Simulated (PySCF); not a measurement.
## [La(NC)2]+ at several levels of theory

Computed with PySCF 2.14.0 (density fitting, no spin-orbit coupling) at the geometry relaxed with PBE0:

```xyz
5
[La(NC)2]+ (singlet)
La    0.0000    0.0000   -0.6460
N     1.8304    0.0000    0.6214
C     2.7845    0.0000    1.3448
N    -1.8304    0.0000    0.6214
C    -2.7845    0.0000    1.3448
```

```csv
level,basis,state,HOMO (eV),gap (eV),charge on La1 (e),population of f-type functions on La1 (polarisation alone where 4f lies in the core),dipole about the centre of mass (D),largest force component (eV/Å)
PBE0,"La lcecp-1-SVP with ECP46, N def2-SVP, C def2-SVP",singlet,-12.53,4.68,1.68,0.06,8.30,0.01
TPSSh,the same,singlet,-11.77,3.65,1.67,0.06,8.22,0.44
PBE0,"La lcecp-1-TZVP with ECP46, N def2-TZVP, C def2-TZVP",singlet,-12.64,4.85,1.88,0.08,8.32,0.70
```

In the lcecp rows the 4f levels are missing from HOMO and gap, and the state counts the valence alone.

Charges are Mulliken's, which hang on the basis. The relaxation used the grid (50, 194), these runs (75, 302) or, all-electron (x2c bases, spin-free X2C Hamiltonian), (99, 590).

Q: What does wB97X with La lcecp-1-SVP with ECP46, N def2-SVP, C def2-SVP give here?

A: state singlet, HOMO (eV) -15.05, gap (eV) 9.34, charge on La1 (e) 1.72, population of f-type functions on La1 (polarisation alone where 4f lies in the core) 0.07, dipole about the centre of mass (D) 8.75, largest force component (eV/Å) 0.37. Time: 4.4 s on 2 threads of Arm Neoverse V1, with other jobs on the host, from an already converged density.

In the first row's basis the gap widens with exact exchange: 3.7 to 4.7 eV for TPSSh, PBE0 (a fixed share); 9.3 eV for wB97X (rising or full at long range).
